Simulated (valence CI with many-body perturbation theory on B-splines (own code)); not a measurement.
# Forbidden lines of Cn29+

Method: relativistic CI+MBPT: five valence electrons over a frozen Dirac-Fock core [Xe] 4f14 5d10, radial functions for each j: 7 s, 7 p, 7 d, 7 f, 4 g, 2 h, with the one-electron correlation potential Σ1, the two-electron term Σ2, the three-electron term Σ3, Breit, model QED; selected CI, second order for the rest, scaled by the run's own slope (own B-spline code, finite nucleus).

No measured spectrum was set against this ion. As an estimate, large intervals hold to a few tenths of a per cent, small ones and those within an open d or f shell to about a per cent. Among the levels kept, up to 890 cm⁻¹ of a level comes from second order outside the variational space, and about a tenth of that is noise between levels of different J, which matters for small intervals. The start configuration was taken from a lighter ion of the sequence.

Lines 51 to 100 of 120 in falling wavelength, among levels below 26.722 eV, chosen from the decays that carry over 1 % of a level's rate. Wavelengths and rates use the calculated energies. S is in atomic units (e²a₀⁴ for E2 and M2, e²a₀⁶ for E3), for M1 in squared Bohr magnetons. Weak lines are less certain than strong ones. Lines between different terms over intervals too small for the method are left out, as are lines whose strength nearly cancels. Where a level lies close to another of its J and parity, the split of strength between their lines is uncertain.

Levels are named by their leading jj configuration (3d3/2^4 stands for four electrons in 3d with j = 3/2), which in mixed levels can hold well under half, so a name can repeat and another be missing. Letters in brackets count levels of one name in rising energy.

| λ vac (Å) | Upper | Lower | Type | A (s⁻¹) | S (a.u.) |
| --- | --- | --- | --- | --- | --- |
| 2102 | (5f5/2^3 5f7/2 6s) J=3/2 [a] | (5f5/2^4 6s) J=3/2 | M1 | 1.43e+03 | 1.97e+00 |
| 2096 | (5f5/2^4 5f7/2) J=5/2 [b] | (5f5/2^4 5f7/2) J=7/2 [a] | M1 | 2.15e+02 | 4.40e-01 |
| 2071 | (5f5/2^4 5f7/2) J=3/2 [b] | (5f5/2^4 5f7/2) J=3/2 [a] | M1 | 5.58e+01 | 7.36e-02 |
| 1991 | (5f5/2^3 5f7/2^2) J=13/2 [a] | (5f5/2^4 5f7/2) J=11/2 [a] | M1 | 1.64e+03 | 6.73e+00 |
| 1980 | (5f5/2^4 5f7/2) J=7/2 [a] | (5f5/2^5) J=5/2 | M1 | 5.41e+03 | 1.25e+01 |
| 1977 | (5f5/2^3 5f7/2 6s) J=5/2 [a] | (5f5/2^4 6s) J=3/2 | M1 | 3.94e+02 | 6.77e-01 |
| 1976 | (5f5/2^2 5f7/2^2 6s) J=13/2 [a] | (5f5/2^3 5f7/2 6s) J=13/2 [a] | M1 | 7.48e+02 | 2.99e+00 |
| 1962 | (5f5/2^3 6s^2) J=5/2 | (5f5/2^4 5f7/2) J=3/2 [a] | M1 | 3.76e+02 | 6.32e-01 |
| 1945 | (5f5/2^4 5f7/2) J=3/2 [b] | (5f5/2^4 5f7/2) J=5/2 [a] | M1 | 3.61e+01 | 3.95e-02 |
| 1938 | (5f5/2^3 5f7/2 6s) J=7/2 [b] | (5f5/2^4 6s) J=5/2 | M1 | 4.62e+03 | 9.97e+00 |
| 1923 | (5f5/2^3 5f7/2 6s) J=7/2 [e] | (5f5/2^3 5f7/2 6s) J=5/2 [a] | M1 | 3.99e+02 | 8.41e-01 |
| 1919 | (5f5/2^3 5f7/2^2) J=15/2 [a] | (5f5/2^4 5f7/2) J=15/2 | M1 | 4.20e+03 | 1.76e+01 |
| 1914 | (5f5/2^3 5f7/2^2) J=11/2 [a] | (5f5/2^4 5f7/2) J=9/2 [a] | M1 | 3.70e+03 | 1.15e+01 |
| 1894 | (5f5/2^2 5f7/2 6s^2) J=11/2 [a] | (5f5/2^4 5f7/2) J=11/2 [a] | M1 | 2.14e+02 | 6.47e-01 |
| 1879 | (5f5/2^3 5f7/2^2) J=7/2 [b] | (5f5/2^4 5f7/2) J=7/2 [b] | M1 | 4.58e+02 | 9.01e-01 |
| 1858 | (5f5/2^3 5f7/2 6s) J=5/2 [b] | (5f5/2^4 6s) J=5/2 | M1 | 7.34e+02 | 1.05e+00 |
| 1848 | (5f5/2^3 6s^2) J=5/2 | (5f5/2^4 5f7/2) J=5/2 [a] | M1 | 1.03e+03 | 1.44e+00 |
| 1838 | (5f5/2^3 5f7/2^2) J=5/2 [b] | (5f5/2^4 5f7/2) J=7/2 [b] | M1 | 1.09e+03 | 1.51e+00 |
| 1805 | (5f5/2^3 5f7/2^2) J=9/2 [b] | (5f5/2^4 5f7/2) J=7/2 [b] | M1 | 1.88e+03 | 4.10e+00 |
| 1793 | (5f5/2^4 5f7/2) J=5/2 [a] | (5f5/2^5) J=5/2 | M1 | 4.68e+03 | 6.00e+00 |
| 1717 | (5f5/2^4 5f7/2) J=7/2 [c] | (5f5/2^4 5f7/2) J=7/2 [b] | M1 | 3.61e+02 | 5.41e-01 |
| 1716 | (5f5/2^2 5f7/2 6s^2) J=11/2 [a] | (5f5/2^4 5f7/2) J=9/2 [a] | M1 | 2.31e+02 | 5.18e-01 |
| 1708 | (5f5/2^3 5f7/2^2) J=3/2 [a] | (5f5/2^4 5f7/2) J=1/2 | M1 | 4.69e+03 | 3.47e+00 |
| 1704 | (5f5/2^3 5f7/2 6s) J=5/2 [b] | (5f5/2^4 6s) J=3/2 | M1 | 1.87e+03 | 2.06e+00 |
| 1698 | (5f5/2^4 5f7/2) J=3/2 [a] | (5f5/2^5) J=5/2 | M1 | 2.79e+03 | 2.02e+00 |
| 1685 | (5f5/2^3 6s^2) J=5/2 | (5f5/2^4 5f7/2) J=7/2 [a] | M1 | 6.05e+02 | 6.44e-01 |
| 1667 | (5f5/2^3 5f7/2^2) J=17/2 [a] | (5f5/2^4 5f7/2) J=15/2 | M1 | 3.92e+03 | 1.21e+01 |
| 1663 | (5f5/2^3 5f7/2 6s) J=9/2 [a] | (5f5/2^4 6s) J=7/2 | M1 | 4.88e+03 | 8.31e+00 |
| 1629 | (5f5/2^3 5f7/2^2) J=1/2 [a] | (5f5/2^4 5f7/2) J=1/2 | M1 | 1.27e+03 | 4.08e-01 |
| 1613 | (5f5/2^3 5f7/2^2) J=5/2 [a] | (5f5/2^4 5f7/2) J=3/2 [a] | M1 | 2.74e+03 | 2.56e+00 |
| 1589 | (5f5/2^2 5f7/2 6s^2) J=11/2 [a] | (5f5/2^3 6s^2) J=9/2 | M1 | 6.36e+03 | 1.13e+01 |
| 1586 | (5f5/2^3 5f7/2 6s) J=3/2 [b] | (5f5/2^4 6s) J=5/2 | M1 | 2.72e+03 | 1.61e+00 |
| 1571 | (5f5/2^3 5f7/2^2) J=7/2 [b] | (5f5/2^4 5f7/2) J=9/2 [a] | M1 | 2.82e+03 | 3.24e+00 |
| 1537 | (5f5/2^3 5f7/2^2) J=3/2 [a] | (5f5/2^4 5f7/2) J=3/2 [a] | M1 | 2.71e+03 | 1.46e+00 |
| 1536 | (5f5/2^3 5f7/2^2) J=5/2 [a] | (5f5/2^4 5f7/2) J=5/2 [a] | M1 | 4.46e+03 | 3.60e+00 |
| 1519 | (5f5/2^3 5f7/2^2) J=9/2 [b] | (5f5/2^4 5f7/2) J=9/2 [a] | M1 | 9.10e+02 | 1.18e+00 |
| 1506 | (5f5/2^3 5f7/2 6s) J=9/2 [b] | (5f5/2^4 6s) J=9/2 | M1 | 3.87e+03 | 4.89e+00 |
| 1504 | (5f5/2^3 5f7/2^2) J=9/2 [a] | (5f5/2^4 5f7/2) J=7/2 [a] | M1 | 9.91e+03 | 1.25e+01 |
| 1483 | (5f5/2^2 5f7/2^2 6s) J=13/2 [a] | (5f5/2^3 5f7/2 6s) J=11/2 [a] | M1 | 7.62e+03 | 1.29e+01 |
| 1473 | (5f5/2^3 5f7/2 6s) J=3/2 [b] | (5f5/2^4 6s) J=3/2 | M1 | 3.43e+02 | 1.63e-01 |
| 1472 | (5f5/2^3 5f7/2^2) J=1/2 [a] | (5f5/2^4 5f7/2) J=3/2 [a] | M1 | 6.92e+03 | 1.64e+00 |
| 1471 | (5f5/2^3 5f7/2 6s) J=5/2 [d] | (5f5/2^4 6s) J=5/2 | M1 | 2.17e+03 | 1.54e+00 |
| 1466 | (5f5/2^3 5f7/2^2) J=3/2 [a] | (5f5/2^4 5f7/2) J=5/2 [a] | M1 | 6.04e+02 | 2.82e-01 |
| 1464 | (5f5/2^3 5f7/2^2) J=7/2 [b] | (5f5/2^3 6s^2) J=9/2 | M1 | 4.97e+02 | 4.62e-01 |
| 1439 | (5f5/2^3 5f7/2 6s) J=7/2 [a] | (5f5/2^4 6s) J=7/2 | M1 | 4.13e+03 | 3.65e+00 |
| 1421 | (5f5/2^3 5f7/2^2) J=5/2 [a] | (5f5/2^4 5f7/2) J=7/2 [a] | M1 | 3.27e+03 | 2.09e+00 |
| 1416 | (5f5/2^3 5f7/2 6s) J=11/2 [b] | (5f5/2^4 6s) J=9/2 | M1 | 1.30e+03 | 1.64e+00 |
| 1412 | (5f5/2^3 5f7/2^2) J=7/2 [a] | (5f5/2^4 5f7/2) J=5/2 [a] | M1 | 5.60e+03 | 4.67e+00 |
| 1373 | (5f5/2^3 5f7/2 6s) J=5/2 [d] | (5f5/2^4 6s) J=3/2 | M1 | 4.02e+03 | 2.31e+00 |
| 1321 | (5f5/2^3 5f7/2 6s) J=5/2 [a] | (5f5/2^4 6s) J=7/2 | M1 | 1.15e+03 | 5.90e-01 |

The run behind this needed 22 min of wall time on one thread of Intel Xeon at 2.3 GHz. The host was shared, so the time is rough.
